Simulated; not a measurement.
`OB([SiH3])N[SiH3]` + `C=CCC=O` → `O=CB(O)[SiH3]` + `C=CCN[SiH3]`  (formal exchange of groups at a B–N bond)

Program: an electronic-structure code. Geometries: PBE0-D4/def2-TZVP. ΔE: electronic, gas phase. CBS: MP2 limit from def2 TZ/QZ plus the TZ coupled-cluster correction, frozen cores. DFT in def2-TZVPP. Each species was taken in one conformer, which may not be the lowest.

`OB([SiH3])N[SiH3]`:

```xyz
13

O     0.449   -1.570    0.221
B     0.367   -0.273   -0.225
Si    1.596    0.491   -1.655
N    -0.639    0.511    0.378
Si   -1.744   -0.048    1.610
H     1.133   -2.097   -0.191
H     1.280    1.920   -1.938
H     1.478   -0.267   -2.934
H     3.027    0.412   -1.239
H    -0.731    1.468    0.077
H    -2.580   -1.171    1.121
H    -2.618    1.107    1.944
H    -1.020   -0.483    2.831
```

`C=CCC=O`:

Cartesian coordinates in Å:
```
C -1.696 0.721 -0.094
C -0.748 -0.166 -0.357
C 0.716 0.135 -0.337
C 1.446 -0.704 0.680
O 2.229 -0.274 1.478
H -2.745 0.450 -0.119
H -1.457 1.751 0.150
H -1.028 -1.190 -0.596
H 1.154 -0.120 -1.313
H 0.917 1.188 -0.137
H 1.212 -1.792 0.645
```

`O=CB(O)[SiH3]`:

```xyz
10

O     1.591   -0.561    2.052
C     0.589   -0.720    1.389
B     0.401    0.220    0.073
O     1.428    1.063   -0.096
Si   -1.169    0.172   -1.202
H    -0.148   -1.488    1.704
H     2.073    0.922    0.622
H    -2.434    0.375   -0.440
H    -1.250   -1.179   -1.828
H    -1.081    1.196   -2.274
```

`C=CCN[SiH3]`:

Cartesian coordinates in Å:
```
C -0.546 0.347 2.510
C -0.437 -0.205 1.310
C 0.711 0.025 0.378
N 0.306 0.583 -0.899
Si 0.021 -0.360 -2.305
H 0.227 1.004 2.899
H -1.401 0.162 3.149
H -1.228 -0.853 0.936
H 1.221 -0.926 0.182
H 1.449 0.674 0.864
H -0.179 1.462 -0.807
H 1.226 -1.191 -2.570
H -1.137 -1.302 -2.221
H -0.233 0.581 -3.426
```

| level | ΔE (kJ/mol) |
| --- | --- |
| ωB97M-V | 176.3 |
| HF/CBS(def2) | 185.1 |

(1) What does CCSD(T)/CBS give? (Best estimate.)

Largest T1 diagnostic among the species: 0.016.

Answers

(1) Computed: +175.7 kJ/mol. The listed levels differ from it by 0.6, 9.4 kJ/mol.

From PBE to PBE0 (25 % exact exchange), in def2-TZVPP and without D4, ΔE moves by +5.0 kJ/mol. In def2-TZVPP, CCSD(T) changes the Hartree–Fock value by −9.4 kJ/mol (the triples alone add −1.3 kJ/mol) and MP2 changes it by −3.0 kJ/mol.

CCSD(T)/CBS has its own doubt, a few kJ/mol and more with outer-core shells, so smaller differences from it don't rank the levels.

Wall-clock times of runs on species here (10 to 14 atoms): PBE0-D4/def2-TZVPP single point (4 runs), 0.8 to 4.2 s each; B97M-V/def2-TZVPP single point (2 runs), 12 to 13 s each; wB97M-V/def2-TZVPP single point (4 runs), 2.6 to 16 s each; PBE0-D4/def2-TZVP relaxation (4 runs), 13 s to 1.8 min each; CCSD(T)/def2-TZVPP single point (4 runs), 28 s to 5.4 min each; PBE0-D4/def2-TZVP vibrational analysis (2 runs), 3 to 4.2 min each. They ran on 4 threads of AMD EPYC 9R45 or Arm Neoverse V1 (where recorded). Some hosts were shared with other jobs. The program was a development build.
